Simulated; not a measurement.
Species: the radium ion Ra85+. Configuration: [He] 2s1.

Method: Dirac Kohn-Sham, relativistic LDA (MacDonald-Vosko exchange, VWN5 correlation), spin-unpolarised, spherical densities, finite nucleus; Fermi nuclear charge, rms radius 5.7211 fm; computed with a radial shooting solver on a logarithmic mesh with Libxc functionals.

Energy parts (eV):
| part | energy |
|---|---|
| total | -264978.81 |
| kinetic | 343927.20 |
| electron-nucleus | -612928.72 |
| Hartree | 5031.16 |
| exchange-correlation | -1008.45 |

Orbitals (lengths in bohr, moments of r in powers of bohr; <r^-3> diverges for s and p1/2):
orbital,occ.,eigenvalue (eV),<r^-3>,<r>,<1/r>
1s1/2,2,-115370.7,-,0.01458,113.2
2s1/2,1,-29248.01,-,0.05818,29.73
2p1/2,0,-29045.47,-,0.04689,29.60
2p3/2,0,-25635.55,33730,0.05570,22.70
3s1/2,0,-12490.19,-,0.1375,12.31

The highest occupied level is 2s1/2 at -29248 eV. The electron density at the nucleus is 3.865e+06 e/bohr^3. For comparison, the ionisation energy in NIST's Atomic Spectra Database is 29479.8 eV (theoretical). In exact Kohn-Sham theory the highest level is minus the ionisation energy, but local and semilocal functionals leave it too shallow, through self-interaction and a potential that decays too fast; potentials with the right tail come closer. Summed over all electrons, <r^2> = 0.004654 bohr^2, which gives a Langevin (diamagnetic) susceptibility term of -0.00369 x 10^-6 cm^3/mol. The density falls to 0.001 e/bohr^3 at r = 0.23 bohr.

Beside tabulated values, note that spin-unpolarised runs miss the spin-polarisation part of the exchange energy of open shells.

Cost: the run behind this took 0.04 s of wall time on one thread (processor not recorded).
